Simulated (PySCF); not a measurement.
From one molecule to another.

First species: C₇H₁₃O₂P.
Numbering: `[CH2:1]=[CH:2][P@:3](=[O:4])([CH2:5][CH3:6])[CH2:7][C:8]([CH3:9])=[O:10]` (hydrogens: H11, H12 on C1; H13 on C2; H14, H15 on C5; H16, H17, H18 on C6; H19, H20 on C7; H21, H22, H23 on C9)

Second species: C₄H₆F₃N₃Si.
Geometry (GFN2-xTB, Å), atoms numbered from 1 in this order:
```
atom  x, y, z in Å
F1    -3.9286    0.0072   -0.5975
C2    -2.7298    0.3017   -0.0725
F3    -2.2566    1.3514   -0.7490
F4    -2.9425    0.7076    1.1811
C5    -1.7956   -0.9100   -0.1449
N6    -0.5066   -0.5950    0.3836
N7    -0.2254   -0.6813    1.6674
C8     1.0222   -0.2679    1.7548
C9     1.4820    0.0741    0.4663
Si10   3.1450    0.7175   -0.1135
N11    0.4755   -0.1487   -0.3675
H12   -2.2440   -1.7184    0.4389
H13   -1.6908   -1.1938   -1.1952
H14    1.5374   -0.2323    2.6916
H15    3.3445    2.0428    0.4771
H16    3.1420    0.7660   -1.5709
H17    4.1641   -0.2090    0.3898
```

Levels: PBE0/pcSseg-1 for dipole moment, HOMO energy, LUMO energy and HOMO–LUMO gap; GFN2-xTB for rotational constant A and rotational constant C. Geometries: GFN2-xTB. Each species is one conformer at its optimised geometry, gas phase, non-relativistic unless stated. Electronic properties by PySCF.

Dipoles, sizes and rotational constants follow the conformer. The torsions of the flexible species, by atom-mapped SMILES:
- `[CH2:1]=[CH:2][P@:3](=[O:4])([CH2:5][CH3:6])[CH2:7][C:8]([CH3:9])=[O:10]`: C1–C2–P3–O4 3°, C2–P3–C5–C6 73°, C2–P3–C7–C8 179°, P3–C7–C8–C9 89°
- `[F:1][C:2]([F:3])([F:4])[CH2:5][n:6]1[n:7][cH:8][c:9]([SiH3:10])[n:11]1`: F1–C2–C5–N6 179°, C2–C5–N6–N7 86°

Values for the first species:

* Dipole moment: 3.53 D
* HOMO energy: -7.31 eV
* LUMO energy: -0.91 eV
* HOMO–LUMO gap: 6.40 eV
* Rotational constant A: 1.664 GHz
* Rotational constant C: 0.696 GHz

Q: Estimate the same properties for the second species, and the change in each.

A: 
| property | first | second | second less first |
| --- | --- | --- | --- |
| dipole moment | 3.53 D | 1.92 D | -1.61 D |
| HOMO energy | -7.31 eV | -8.03 eV | -0.72 eV |
| LUMO energy | -0.91 eV | -0.58 eV | +0.33 eV |
| HOMO–LUMO gap | 6.40 eV | 7.45 eV | +1.05 eV |
| rotational constant A | 1.664 GHz | 2.379 GHz | +0.715 GHz |
| rotational constant C | 0.696 GHz | 0.442 GHz | -0.254 GHz |

On the first: The dipole matches unit charges of opposite sign 0.73 Å apart (1 e·Å = 4.8032 D).

On the second: In atomic units the dipole is 0.76 e·bohr (1 au = 2.5417 D).

Of two timed runs behind this (PBE0/pcSseg-1 NMR shielding; inputs of 17 to 23 atoms), the shorter took 1.9 min of wall time and the longer 4 min, on one thread (processor not recorded).
